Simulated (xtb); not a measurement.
hydrogen peroxide (H$_{2}$O$_{2}$), singlet, at a GFN2-xTB geometry, which is planar and trans (the real gas-phase molecule is twisted about its O–O bond).

xtb was given this input:
```
$ xtb mol.xyz --gfn 2 --vipea --json

# file mol.xyz
4

O     -0.02311961     0.70996455    -0.01256427
O      0.02311961    -0.70996455     0.01256427
H      0.91389752     0.94248526    -0.03262698
H     -0.91389752    -0.94248526     0.03262698
```

Task: What does this run give for the vertical electron affinity (with the method's empirical shift), vertical ionisation energy (with the method's empirical shift)?

Result: 
The vertical electron affinity (with the method's empirical shift) comes out as -5.71 eV and the vertical ionisation energy (with the method's empirical shift) is 11.73 eV.
